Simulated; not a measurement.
Values are calculated unless marked as measured or tabulated.
Exchange energies: the exact (Fock) value of the Kohn-Sham orbitals and density-functional approximations, in hartree. Species: He+ 1s1; N [He] 2s2 2p3; H 1s1; N3+ [He] 2s2. Code: a radial shooting solver on a logarithmic mesh with Libxc functionals. Model: non-relativistic Kohn-Sham, r2SCAN, spin-polarised, spherical densities, point nucleus; meta-GGA in the generalised Kohn-Sham scheme. Every spin shell is full or empty, so the densities are truly spherical. Functionals are evaluated on that one density, not self-consistently.

| functional | He+ | N | H | N3+ |
|---|---|---|---|---|
| exact | -0.622956 | -6.59146 | -0.310339 | -5.13099 |
| LDA | -0.53462 | -5.8933 | -0.26651 | -4.4744 |
| B88 | -0.61811 | -6.5883 | -0.30828 | -5.1211 |
| PBE | -0.61057 | -6.5445 | -0.30456 | -5.0799 |
| PBEsol | -0.58400 | -6.2996 | -0.29123 | -4.8598 |
| RPBE | -0.62107 | -6.6172 | -0.30982 | -5.1594 |
| TPSS | -0.62329 | -6.6207 | -0.31071 | -5.1562 |
| SCAN | -0.62329 | -6.6000 | -0.31071 | -5.1137 |
| TASK | -0.62329 | -6.4272 | -0.31071 | -4.9868 |
| MVS | -0.62333 | -6.5832 | -0.31075 | -5.1016 |

Timing: 4 timed runs behind this needed 0.09 to 0.16 s of wall time each, on one thread (processor not recorded).
